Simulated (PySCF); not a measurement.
CBrF$_{2}$, charge +1, singlet, at a GFN2-xTB geometry (a state made from the parent by changing its charge); PBE0/def2-SV(P) in PySCF.

Here is a job for PySCF.
```python
from pyscf import gto, scf, dft

mol = gto.M(
    atom='''
F    -1.556998   -1.012065    0.073744
C    -0.850154    0.027100    0.006400
F    -1.490798    1.105349   -0.098398
Br    0.929460   -0.028633    0.005242
''',
    basis='def2-sv(p)',
    charge=1,
    spin=0,
    verbose=4,
)

mf = dft.RKS(mol)
mf.xc = 'pbe0'
mf.kernel()
```

It wrote (shortened):

```
PySCF version 2.14.0

[INPUT] verbose = 4
[INPUT] num. atoms = 4
[INPUT] num. electrons = 58
[INPUT] charge = 1
[INPUT] spin (= nelec alpha-beta = 2S) = 0
[INPUT] symmetry False subgroup None
[INPUT] Mole.unit = angstrom
[INPUT] Symbol           X                Y                Z      unit          X                Y                Z       unit  Magmom
[INPUT]  1 F     -1.556998000000  -1.012065000000   0.073744000000 AA   -2.942299796496  -1.912525670258   0.139355963330 Bohr   0.0
[INPUT]  2 C     -0.850154000000   0.027100000000   0.006400000000 AA   -1.606558223703   0.051211577976   0.012094247197 Bohr   0.0
[INPUT]  3 F     -1.490798000000   1.105349000000  -0.098398000000 AA   -2.817199927049   2.088806882062  -0.185945271205 Bohr   0.0
[INPUT]  4 Br     0.929460000000  -0.028633000000   0.005242000000 AA    1.756424843738  -0.054108528125   0.009905944345 Bohr   0.0

nuclear repulsion = 252.630157070711
number of shells = 30
number of NR pGTOs = 146
number of NR cGTOs = 74
basis = def2-sv(p)
ecp = {}

******** <class 'pyscf.dft.rks.RKS'> ********
method = RKS
initial guess = minao
damping factor = 0
level_shift factor = 0
DIIS = <class 'pyscf.scf.diis.CDIIS'>
diis_start_cycle = 1
diis_space = 8
diis_damp = 0
SCF conv_tol = 1e-09
SCF conv_tol_grad = None
SCF max_cycles = 50
direct_scf = True
direct_scf_tol = 1e-13
XC library pyscf.dft.libxc version 7.1.2
    S. Lehtola, C. Steigemann, M. J. T. Oliveira, and M. A. L. Marques,  SoftwareX 7, 1–5 (2018)
XC functionals = pbe0
    C. Adamo and V. Barone,  J. Chem. Phys. 110, 6158 (1999)
    M. Ernzerhof and G. E. Scuseria,  J. Chem. Phys. 110, 5029 (1999)
radial grids:
    Treutler-Ahlrichs [JCP 102, 346 (1995); DOI:10.1063/1.469408] (M4) radial grids

becke partition: Becke, JCP 88, 2547 (1988); DOI:10.1063/1.454033
pruning grids: <function nwchem_prune>
grids dens level: 3
symmetrized grids: False
atomic radii adjust function: <function treutler_atomic_radii_adjust>
small_rho_cutoff = 0
Set gradient conv threshold to 3.16228e-05
Initial guess from minao.
tot grids = 63072
init E= -2810.55843849331
  HOMO = -0.342497527532484  LUMO = -0.0775615346184999  gap/eV = 7.20928
cycle= 1 E= -2810.37442943767  delta_E= 0.184  |g|= 0.863  |ddm|=  2.3
  HOMO = -0.629955054452467  LUMO = -0.504387621771243  gap/eV = 3.41686
cycle= 2 E= -2810.05436676328  delta_E= 0.32  |g|= 1.54  |ddm|= 1.81
  HOMO = -0.63139278291703  LUMO = -0.38736804039389  gap/eV = 6.64025
cycle= 3 E= -2810.53872920876  delta_E= -0.484  |g|= 0.141  |ddm|= 1.23
  HOMO = -0.602034935536367  LUMO = -0.383206998111089  gap/eV = 5.95461
cycle= 4 E= -2810.54158246695  delta_E= -0.00285  |g|= 0.0744  |ddm|= 0.23
  HOMO = -0.605101744786624  LUMO = -0.374322491568158  gap/eV = 6.27982
cycle= 5 E= -2810.54271497499  delta_E= -0.00113  |g|= 0.0184  |ddm|= 0.0792
  HOMO = -0.605479566970033  LUMO = -0.375707017269033  gap/eV = 6.25243
cycle= 6 E= -2810.54276556224  delta_E= -5.06e-05  |g|= 0.00327  |ddm|= 0.015
  HOMO = -0.605984606458531  LUMO = -0.375508751654793  gap/eV = 6.27157
cycle= 7 E= -2810.54276909164  delta_E= -3.53e-06  |g|= 0.000246  |ddm|= 0.00463
  HOMO = -0.605946696041947  LUMO = -0.375514616703432  gap/eV = 6.27038
cycle= 8 E= -2810.5427691133  delta_E= -2.17e-08  |g|= 3.16e-05  |ddm|= 0.000414
  HOMO = -0.60594717789123  LUMO = -0.375518322831841  gap/eV = 6.27029
cycle= 9 E= -2810.5427691136  delta_E= -3.02e-10  |g|= 1.03e-05  |ddm|= 4.49e-05
  HOMO = -0.605947141818378  LUMO = -0.375520604506935  gap/eV = 6.27023
Extra cycle  E= -2810.54276911359  delta_E= 1.73e-11  |g|= 1.37e-05  |ddm|= 2.82e-05
converged SCF energy = -2810.54276911359
```
